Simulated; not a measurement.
```yaml
crystal:
  periodic: [false, false, false]
  atoms:
    - {symbol: Al, position_ang: [0.055976, 1.267155, -0.671128]}
    - {symbol: C, position_ang: [-0.937825, 1.150452, -2.569840]}
    - {symbol: C, position_ang: [0.569577, 2.801694, 0.262101]}
    - {symbol: N, position_ang: [-1.251530, 0.387910, 0.576076]}
    - {symbol: C, position_ang: [-2.455747, 0.736228, 0.763496]}
    - {symbol: S, position_ang: [-3.641906, 0.881679, 1.554959]}
    - {symbol: Al, position_ang: [-0.091536, -1.389743, 0.936350]}
    - {symbol: C, position_ang: [0.550523, -0.961944, 2.559532]}
    - {symbol: C, position_ang: [-0.840994, -2.831625, -0.033380]}
    - {symbol: N, position_ang: [1.402644, -0.094399, -0.298273]}
    - {symbol: C, position_ang: [2.382083, -0.451047, -0.931975]}
    - {symbol: S, position_ang: [3.884090, -0.829274, -1.376183]}
    - {symbol: H, position_ang: [-1.634777, 1.827315, -2.720991]}
    - {symbol: H, position_ang: [-0.122754, 1.421754, -3.241863]}
    - {symbol: H, position_ang: [-0.908359, 0.213150, -2.942141]}
    - {symbol: H, position_ang: [1.574719, 3.110994, -0.238690]}
    - {symbol: H, position_ang: [0.358638, 3.648872, 0.006201]}
    - {symbol: H, position_ang: [0.774239, 2.308659, 1.195643]}
    - {symbol: H, position_ang: [1.254266, -1.919157, 2.586399]}
    - {symbol: H, position_ang: [1.233247, -0.317864, 2.907143]}
    - {symbol: H, position_ang: [-0.001210, -1.424130, 3.401400]}
    - {symbol: H, position_ang: [-1.876645, -3.239635, 0.607998]}
    - {symbol: H, position_ang: [-1.232856, -2.350199, -1.307767]}
    - {symbol: H, position_ang: [-0.107241, -3.505496, -0.173585]}
basis:
  gaussian: {orbitals: "6-31G*"}
hamiltonian: {xc: {name: PBE0}, dispersion: d4}
scf: {omitted_lower_state_checks: [starts]}
```

```sh
$ dft run in.yaml --threads 2 --pin off --events-out ev --progress --plain --max-ram 32768MiB --backend cuda --devices 0, --max-vram 18GiB
```

Shortened log:

```
Functional definition: PBE0
2182 factors; integrals over basis functions are off by at most 1.0e-3 eV
mean field evaluation 1: about -44206.5726 eV, gradient 1.1e2 eV
mean field evaluation 2: about -44146.7205 eV, gradient 1.8e2 eV
mean field evaluation 4: about -44231.8454 eV, gradient 9.3e0 eV
mean field evaluation 8: about -44232.0542 eV, gradient 6.0e-1 eV
mean field evaluation 16: about -44232.6221 eV, gradient 2.4e-3 eV
mean field -44232.62210107 eV, -1625.5188802662 hartree, gradient 2.0e-5 eV, S^2 0.000000; 0 other end points of the search recorded, 0 dependent functions left out
reference -44232.62214427 eV, -1625.5188818537 hartree; 60, 60 occupied and 160, 160 virtual orbitals, 2182 factors
Total energy: -44233.34332285 eV, -1625.5453846777 hartree
Checks for a lower state left out: starts
```

Run time 3.5 s (2 threads of AMD EPYC 7R13 on a shared host and a share (18 GiB) of an NVIDIA H100 80GB HBM3), peak host memory 0.85 GiB.

The 6-31G sets use Cartesian d functions.
